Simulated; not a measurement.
C₆H₁₅NbO₃S⁻, that is NbS(OEt)3 with one electron more. Total charge -1; doublet. Geometry PBE-D4/def2-SVP, that of the neutral singlet; atoms count from 1.

Cartesian coordinates in Å:
```
Nb 0.094 0.140 0.212
S -0.799 -0.932 -1.470
O -1.162 0.224 1.621
C -2.473 -0.051 2.083
C -2.853 -1.512 1.890
H -2.513 0.230 3.160
H -3.189 0.612 1.546
H -3.885 -1.693 2.252
H -2.802 -1.790 0.817
H -2.166 -2.175 2.455
O 0.558 1.884 -0.341
C 0.672 2.842 -1.379
C -0.601 2.949 -2.205
H 0.921 3.819 -0.906
H 1.536 2.564 -2.027
H -0.472 3.694 -3.017
H -0.854 1.971 -2.662
H -1.455 3.269 -1.574
O 1.637 -0.789 0.781
C 2.477 -1.922 0.653
C 2.924 -2.145 -0.785
H 3.355 -1.765 1.320
H 1.933 -2.817 1.035
H 3.569 -3.044 -0.853
H 2.046 -2.291 -1.448
H 3.501 -1.274 -1.157
```

In the def2 sets Nb takes a core potential; there is no spin–orbit coupling. Single mean-field runs in def2-TZVP are fitted with def2-universal-jkfit. The highest occupied level of the charge -1 doublet lies above zero (up to 1.76 eV). By energy differences it is unbound by 0.18 eV (vertical, against the charge 0 singlet, at PBE0-D4/def2-TZVP) and held by the finite basis.

(1) Estimate the Mulliken populations from the PBE0/def2-TZVP orbitals of the program.

(2) Where does the spin sit?

(3) And the Mayer bond orders between heavy atoms (over 0.3)?

Results:

(1) 
```
atom  charge (e)  spin (α − β)  d electrons
 Nb1        1.29          0.82         3.02
  S2       -0.82          0.11            –
  O3       -0.61          0.00            –
  C4        0.03          0.01            –
  C5       -0.36          0.00            –
  H6        0.06          0.00            –
  H7        0.07          0.00            –
  H8        0.07          0.01            –
  H9        0.16          0.00            –
 H10        0.09          0.00            –
 O11       -0.61          0.01            –
 C12        0.03         -0.01            –
 C13       -0.36          0.00            –
 H14        0.06          0.00            –
 H15        0.06          0.01            –
 H16        0.07          0.00            –
 H17        0.17          0.00            –
 H18        0.10          0.00            –
 O19       -0.61          0.00            –
 C20        0.03          0.01            –
 C21       -0.36          0.00            –
 H22        0.06          0.00            –
 H23        0.06          0.01            –
 H24        0.07          0.00            –
 H25        0.16          0.01            –
 H26        0.09          0.00            –
```
Mulliken values depend strongly on the basis.

(2) Summed by element: Nb 0.82, S 0.11, O 0.01, C 0.01, H 0.04, of 1 unpaired in all. Largest on single atoms: Nb1 0.82, S2 0.11, C4 0.01.

(3) Nb1–S2 1.79 (2.19 Å); Nb1–O3 0.79 (1.89 Å); Nb1–O11 0.78 (1.89 Å); Nb1–O19 0.80 (1.89 Å); O3–C4 1.03 (1.42 Å); C4–C5 1.01 (1.52 Å); O11–C12 1.04 (1.42 Å); C12–C13 1.01 (1.52 Å); O19–C20 1.03 (1.42 Å); C20–C21 1.01 (1.52 Å).
